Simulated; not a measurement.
Stretching the Si1–F3 bond in FHSi (SMILES F[SiH]) (multiplicity 1 held, fragments rigid). Energies count from the point at 1.620 Å.
Geometry at that point (charge 0, multiplicity 1):
```tsv
atom	x (Å)	y (Å)	z (Å)
Si	-0.2073	-0.3454	0.4496
H	-1.0031	-1.1949	-0.5558
F	0.4339	0.6700	-0.6376
```

```json
[
 {"level": "R-HF/cc-pV(D+d)Z", "energy at R = 5.184 Å (eV)": "8.642", "cost": "-"},
 {"level": "U-HF/cc-pV(D+d)Z", "energy at R = 5.184 Å (eV)": "4.064", "cost": "-"},
 {"level": "R-MP2/cc-pV(D+d)Z", "energy at R = 5.184 Å (eV)": "7.405", "cost": "-"},
 {"level": "U-MP2/cc-pV(D+d)Z", "energy at R = 5.184 Å (eV)": "5.647", "cost": "-"},
 {"level": "R-SCS-MP2/cc-pV(D+d)Z", "energy at R = 5.184 Å (eV)": "7.140", "cost": "-"},
 {"level": "U-SCS-MP2/cc-pV(D+d)Z", "energy at R = 5.184 Å (eV)": "5.481", "cost": "-"},
 {"level": "U-CCSD/cc-pV(D+d)Z", "energy at R = 5.184 Å (eV)": "5.390", "cost": "-"},
 {"level": "R-CCSD(T)/cc-pV(D+d)Z", "energy at R = 5.184 Å (eV)": "-10.015", "cost": "-"},
 {"level": "U-CCSD(T)/cc-pV(D+d)Z", "energy at R = 5.184 Å (eV)": "5.472", "cost": "-"},
 {"level": "R-CCSDT/cc-pV(D+d)Z", "energy at R = 5.184 Å (eV)": "5.513", "cost": "-"},
 {"level": "R-CCSDT(Q)/cc-pV(D+d)Z", "energy at R = 5.184 Å (eV)": "4.966", "cost": "-"},
 {"level": "CASSCF(6,4)/cc-pV(D+d)Z", "energy at R = 5.184 Å (eV)": "4.705", "cost": "-"},
 {"level": "SC-NEVPT2 on CASSCF(6,4)/cc-pV(D+d)Z", "energy at R = 5.184 Å (eV)": "5.747", "cost": "×1"},
 {"level": "FIC-NEVPT4(SD) on CASSCF(6,4)/cc-pV(D+d)Z", "energy at R = 5.184 Å (eV)": "5.567", "cost": "×1"},
 {"level": "FIC-MRCISD on CASSCF(6,4)/cc-pV(D+d)Z", "energy at R = 5.184 Å (eV)": "5.358", "cost": "-"},
 {"level": "FIC-MRCISD+Q on CASSCF(6,4)/cc-pV(D+d)Z", "energy at R = 5.184 Å (eV)": "5.420", "cost": "×2"}
]
```

The rows run from -10.015 (R-CCSD(T)/cc-pV(D+d)Z) to 8.642 eV (R-HF/cc-pV(D+d)Z). In cc-pV(D+d)Z the value moves R-HF 8.642, R-MP2 7.405, R-CCSD(T) -10.015, a shift of -18.657 from R-HF to R-CCSD(T). The negative R-CCSD(T) value is a failure of the method, not the bond's true energy: on a closed-shell reference the perturbative triples blow up as the bond breaks and the curve turns over, whereas U-CCSD(T) gives 5.472 eV at the same point.

R- and RO- levels are restricted; in cc, def2 and unpolarised 6-31G sets they are followed outwards from rest. U- levels take the lowest unrestricted solution at each point, which mixes spins at long bonds. Active spaces are followed from a long bond inwards. Levels need not reach the same state.

Cores are frozen in the correlated methods.

Doubts at one or more of the structures used: a restricted determinant that unrestricted orbitals would lower (R-HF/cc-pV(D+d)Z, R-MP2/cc-pV(D+d)Z, R-SCS-MP2/cc-pV(D+d)Z, R-CCSD(T)/cc-pV(D+d)Z, R-CCSDT/cc-pV(D+d)Z, R-CCSDT(Q)/cc-pV(D+d)Z); a spin-contaminated determinant (U-HF/cc-pV(D+d)Z, U-MP2/cc-pV(D+d)Z, U-SCS-MP2/cc-pV(D+d)Z, U-CCSD/cc-pV(D+d)Z, U-CCSD(T)/cc-pV(D+d)Z); T1 above 0.05 (U-CCSD/cc-pV(D+d)Z, R-CCSD(T)/cc-pV(D+d)Z, U-CCSD(T)/cc-pV(D+d)Z, R-CCSDT/cc-pV(D+d)Z, R-CCSDT(Q)/cc-pV(D+d)Z); other coupled-cluster roots lie near (R-CCSD(T)/cc-pV(D+d)Z, R-CCSDT/cc-pV(D+d)Z, R-CCSDT(Q)/cc-pV(D+d)Z); active orbitals that take no part (CASSCF(6,4)/cc-pV(D+d)Z, SC-NEVPT2 on CASSCF(6,4)/cc-pV(D+d)Z, FIC-NEVPT4(SD) on CASSCF(6,4)/cc-pV(D+d)Z, FIC-MRCISD on CASSCF(6,4)/cc-pV(D+d)Z, FIC-MRCISD+Q on CASSCF(6,4)/cc-pV(D+d)Z).

The values were computed with an electronic-structure code.

Costs are rough ratios of core time to SC-NEVPT2 on CASSCF(6,4)/cc-pV(D+d)Z (about 1.3 s over the structures, on one shared machine); a dash marks a level with no comparable run of its own.
